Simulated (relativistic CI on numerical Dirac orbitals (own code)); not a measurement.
Inner-shell lines of Fm⁸⁶⁺

These numbers are calculated, not measured: Dirac-Coulomb-Breit CI, orbitals from a KLI potential per configuration, QED by a radiative potential, valence Slater integrals scaled by 0.9 (own radial code, finite nucleus).

Configuration list (outside the closed core 1s2 2s2): 2p6.3s2.3p2, 2p5.3s2.3p2.3d, 2p5.3s2.3p2.4s, 2p5.3s2.3p2.4d, 2p5.3s.3p3.4s, 2p6.3s.3p3. Levels of other configurations are missing.

The table holds the strongest lines. The upper levels have an inner-shell vacancy. Auger decay, open to those above the ionisation limit, is not computed, and radiative decays to configurations outside the model are missing too. Absolute energies can be off by a few tenths of a per cent, and at this charge the scaling can make term splittings too narrow, so close lines can change order. LS names give the leading component, which can be well under half, for lower levels too. Brackets number the levels in order of energy.

| λ (Å) | Upper | Lower | A (s⁻¹) | gA (s⁻¹) |
| --- | --- | --- | --- | --- |
| 0.715108 | 2p5.3s2.3p2.3d 3D°_3 [104] | 2p6.3s2.3p2 3P_2 [6] | 3.36e+15 | 2.35e+16 |
| 0.715088 | 2p5.3s2.3p2.3d 3P°_2 [66] | 2p6.3s2.3p2 3P_1 [2] | 4.14e+15 | 2.07e+16 |
| 0.714806 | 2p5.3s2.3p2.3d 3D°_1 [23] | 2p6.3s2.3p2 3P_0 [1] | 9.36e+15 | 2.81e+16 |
| 0.714274 | 2p5.3s2.3p2.3d 1F°_3 [72] | 2p6.3s2.3p2 1D_2 [3] | 5.95e+15 | 4.16e+16 |
| 0.714149 | 2p5.3s2.3p2.3d 3P°_2 [70] | 2p6.3s2.3p2 3P_1 [2] | 3.48e+15 | 1.74e+16 |
| 0.71407 | 2p5.3s2.3p2.3d 1D°_2 [74] | 2p6.3s2.3p2 1D_2 [3] | 7.99e+15 | 4.00e+16 |
| 0.714047 | 2p5.3s2.3p2.3d 3D°_1 [71] | 2p6.3s2.3p2 3P_1 [2] | 7.91e+15 | 2.37e+16 |
| 0.714004 | 2p5.3s2.3p2.3d 3D°_3 [110] | 2p6.3s2.3p2 3P_2 [6] | 3.18e+15 | 2.23e+16 |
| 0.714001 | 2p5.3s2.3p2.3d 1P°_1 [75] | 2p6.3s2.3p2 1D_2 [3] | 8.04e+15 | 2.41e+16 |
| 0.713798 | 2p5.3s2.3p2.3d 1P°_1 [115] | 2p6.3s2.3p2 1S_0 [7] | 8.73e+15 | 2.62e+16 |
| 0.713491 | 2p5.3s2.3p2.3d 3P°_2 [112] | 2p6.3s2.3p2 3P_2 [6] | 8.26e+15 | 4.13e+16 |
| 0.713307 | 2p5.3s2.3p2.3d 3P°_1 [113] | 2p6.3s2.3p2 3P_2 [6] | 8.26e+15 | 2.48e+16 |
| 0.541665 | 2p5.3s2.3p2.3d 3G°_3 [221] | 2p6.3s2.3p2 1D_2 [3] | 5.21e+15 | 3.65e+16 |
| 0.541564 | 2p5.3s2.3p2.3d 3D°_1 [129] | 2p6.3s2.3p2 3P_0 [1] | 6.95e+15 | 2.09e+16 |
| 0.540969 | 2p5.3s2.3p2.3d 3P°_1 [223] | 2p6.3s2.3p2 1D_2 [3] | 6.59e+15 | 1.98e+16 |
| 0.540896 | 2p5.3s2.3p2.3d 3P°_1 [337] | 2p6.3s2.3p2 3P_2 [6] | 6.51e+15 | 1.95e+16 |
| 0.540895 | 2p5.3s2.3p2.3d 3F°_2 [338] | 2p6.3s2.3p2 3P_2 [6] | 5.48e+15 | 2.74e+16 |
| 0.540798 | 2p5.3s2.3p2.3d 3P°_2 [222] | 2p6.3s2.3p2 3P_1 [2] | 3.44e+15 | 1.72e+16 |
| 0.540767 | 2p5.3s2.3p2.3d 3D°_3 [339] | 2p6.3s2.3p2 3P_2 [6] | 6.99e+15 | 4.89e+16 |
| 0.540757 | 2p5.3s2.3p2.3d 3D°_1 [341] | 2p6.3s2.3p2 1S_0 [7] | 6.58e+15 | 1.98e+16 |

The calculation behind this took 1.7 s on one thread (processor not recorded).
